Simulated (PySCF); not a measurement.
Isomers of C5H6F3O2P, mass 186.006 u with the commonest isotopes. Level of theory: PBE0/pcSseg-1 in PySCF (dipole) on a GFN2-xTB geometry, gas phase. One conformer each, none proved a minimum here; rigid rotors.

Question: Order these by out-of-plane moment Σ m c² = (Ia + Ib − Ic)/2, largest first.
A. `[CH3:1][C:2]#[C:3][P@:4](=[O:5])([OH:6])[CH2:7][C:8]([F:9])([F:10])[F:11]` with C3–P4–O6–H 115°, C3–P4–C7–C8 -78°
B. `[CH2:1]=[CH:2][CH2:3][P@@:4](=[O:5])([OH:6])[C:7]([F:8])=[C:9]([F:10])[F:11]` with C1–C2–C3–P4 -117°, C2–C3–P4–O5 -52°, C3–P4–O6–H -141°, C3–P4–C7–F8 19°
C. `[CH2:1]=[C:2]([CH3:3])[P@@:4](=[O:5])([OH:6])[C:7]([F:8])=[C:9]([F:10])[F:11]` with C1–C2–P4–O5 3°, C2–P4–O6–H -142°, C2–P4–C7–F8 21°

Answer: C (100.23 u·Å²), A (93.37 u·Å²), B (71.37 u·Å²).

Question: Order these by rotational constant A, smallest first.
A. `[CH3:1][C:2]#[C:3][P@:4](=[O:5])([OH:6])[CH2:7][C:8]([F:9])([F:10])[F:11]` with C3–P4–O6–H 115°, C3–P4–C7–C8 -78°
B. `[CH2:1]=[C:2]([CH3:3])[P@@:4](=[O:5])([OH:6])[C:7]([F:8])=[C:9]([F:10])[F:11]` with C1–C2–P4–O5 3°, C2–P4–O6–H -142°, C2–P4–C7–F8 21°
C. `[CH2:1]=[CH:2][CH2:3][P@@:4](=[O:5])([OH:6])[C:7]([F:8])=[C:9]([F:10])[F:11]` with C1–C2–C3–P4 -117°, C2–C3–P4–O5 -52°, C3–P4–O6–H -141°, C3–P4–C7–F8 19°

Answer: A (1198 MHz), B (1561 MHz), C (1974 MHz).

Question: Order these by dipole moment, smallest first.
A. `[CH2:1]=[CH:2][CH2:3][P@@:4](=[O:5])([OH:6])[C:7]([F:8])=[C:9]([F:10])[F:11]` with C1–C2–C3–P4 -117°, C2–C3–P4–O5 -52°, C3–P4–O6–H -141°, C3–P4–C7–F8 19°
B. `[CH3:1][C:2]#[C:3][P@:4](=[O:5])([OH:6])[CH2:7][C:8]([F:9])([F:10])[F:11]` with C3–P4–O6–H 115°, C3–P4–C7–C8 -78°
C. `[CH2:1]=[C:2]([CH3:3])[P@@:4](=[O:5])([OH:6])[C:7]([F:8])=[C:9]([F:10])[F:11]` with C1–C2–P4–O5 3°, C2–P4–O6–H -142°, C2–P4–C7–F8 21°

Answer: A (2.36 D), C (2.66 D), B (4.46 D).

| SMILES | point group | Ia (u·Å²) | Ib (u·Å²) | Ic (u·Å²) | κ | μa (D) | μb (D) | μc (D) |
| --- | --- | --- | --- | --- | --- | --- | --- | --- |
| CC#C[P@](=O)(O)CC(F)(F)F | C1 | 421.91 | 713.43 | 948.60 | -0.47 | 3.27 | 0.80 | 2.92 |
| C=CC[P@@](=O)(O)C(F)=C(F)F | C1 | 255.95 | 903.87 | 1017.09 | -0.92 | 1.20 | 0.44 | 1.99 |
| C=C(C)[P@@](=O)(O)C(F)=C(F)F | C1 | 323.74 | 722.53 | 845.81 | -0.79 | 1.49 | 0.93 | 2.00 |

Cost: 3 timed runs behind this (PBE0/pcSseg-1 NMR shielding; inputs of 17 atoms) took 47 to 56 s of wall time each, on one thread of Arm Neoverse V1 or Arm Neoverse V2. The hosts were shared with other jobs, which can slow a run.
